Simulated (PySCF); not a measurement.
Species: C5H9FO2.
Numbering: `[CH3:1][CH2:2][O:3][C:4](=[O:5])[C@H:6]([CH3:7])[F:8]` (hydrogens: H9, H10, H11 on C1; H12, H13 on C2; H14 on C6; H15, H16, H17 on C7)

The geometry is computed with GFN2-xTB (gas phase).

Question: Give the optimised bond lengths and angles.

Answer: 
| bond | length (pm) | order |
| --- | --- | --- |
| C1–C2 | 152.1 | single |
| C2–O3 | 143.0 | single |
| O3–C4 | 132.1 | single |
| C4=O5 | 120.4 | double |
| C4–C6 | 152.8 | single |
| C6–C7 | 152.4 | single |
| C6–F8 | 137.5 | single |
| C1–H9, C1–H10, C1–H11 | 108.7 | single |
| C2–H12 | 109.2 | single |
| C2–H13 | 109.5 | single |
| C6–H14 | 109.8 | single |
| C7–H15, C7–H16, C7–H17 | 108.7 | single |

Bonds in one row agree within 1 pm and their mean is given. Orders are formal, as drawn. A selection of angles:
| angle | degrees |
| --- | --- |
| C1–C2–O3 | 111.2 |
| C2–O3–C4 | 117.4 |
| O3–C4–O5 | 125.7 |
| O3–C4–C6 | 112.0 |
| O5–C4–C6 | 122.3 |
| C4–C6–C7 | 109.7 |
| C4–C6–F8 | 110.6 |
| C7–C6–F8 | 109.8 |

Torsions: C1–C2–O3–C4 84° (synclinal); C2–O3–C4–O5 0° (synperiplanar); O3–C4–C6–C7 104° (anticlinal).

The C–O distances run from 1.204 Å (C4=O5, drawn double) to 1.430 Å (C2–O3, drawn single), a spread of 0.226 Å. Of the pairs four or more bonds apart, O5···H13 is among the closest relative to their van der Waals radii: 2.42 Å, 89 % of the sum of Bondi's values.

Point group: C1 (no symmetry element, even within 0.4 Å). Whether it is a minimum is left open (no frequencies). The numbers are those of one conformer.

Cost: the TDDFT PBE0/def2-SVPD run behind this (17 atoms in its input) took 38 s (wall time) on one thread of Intel Xeon 6975P-C, with a peak memory of 1 GiB. The host was shared with other jobs, which can slow a run.
